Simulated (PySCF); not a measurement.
From one molecule to another.

First species: C₉H₈.
Numbering: `[CH:1]#[C:2][CH:3]1[CH:4]=[CH:5][CH:6]=[CH:7][CH:8]=[CH:9]1` (hydrogens: H10 on C1; H11 on C3; H12 on C4; H13 on C5; H14 on C6; H15 on C7; H16 on C8; H17 on C9)

Second species: C₇H₇ClO₂.
SMILES: `Cc1coc(C(=O)Cl)c1C`

Levels: PBE0/pcSseg-1 for dipole moment, HOMO energy, LUMO energy and HOMO–LUMO gap; GFN2-xTB for rotational constant A and rotational constant C. Geometries: GFN2-xTB. Each structure is a single optimised conformer of the isolated species, non-relativistic unless stated; the electronic structure was computed with PySCF and density fitting.

Dipoles, sizes and rotational constants follow the conformer. The torsions of the flexible species, by atom-mapped SMILES:
- `[CH3:1][c:2]1[cH:3][o:4][c:5]([C:6](=[O:7])[Cl:8])[c:9]1[CH3:10]`: O4–C5–C6–O7 180°

Task: Which has the higher HOMO energy?

Result: The first: -6.81 eV against -7.30 eV, a difference of 0.49 eV.

Task: Which of the two has the higher LUMO energy, and by how much?

Result: The first: -1.01 eV against -1.91 eV, a difference of 0.90 eV.

Task: Which of the two has the higher dipole moment, and by how much?

Result: The second: 5.22 D against 0.66 D, a difference of 4.56 D.

Task: Which has the higher rotational constant C?

Result: The first: 1.006 GHz against 0.586 GHz, a difference of 0.420 GHz.

Task: Which of the two has the higher rotational constant A, and by how much?

Result: The first: 3.686 GHz against 2.342 GHz, a difference of 1.344 GHz.

Task: Which of the two has the higher HOMO–LUMO gap, and by how much?

Result: The first: 5.80 eV against 5.39 eV, a difference of 0.41 eV.

On the first: The dipole matches unit charges of opposite sign 0.14 Å apart (1 e·Å = 4.8032 D).

On the second: In atomic units the dipole is 2.05 e·bohr (1 au = 2.5417 D).

Cost: of two timed runs behind this (PBE0/pcSseg-1 NMR shielding; inputs of 17 atoms), the shorter needed 25 s of wall time and the longer 46 s, on one thread of Arm Neoverse V1 or Arm Neoverse V2. The hosts were shared, so the times are rough.
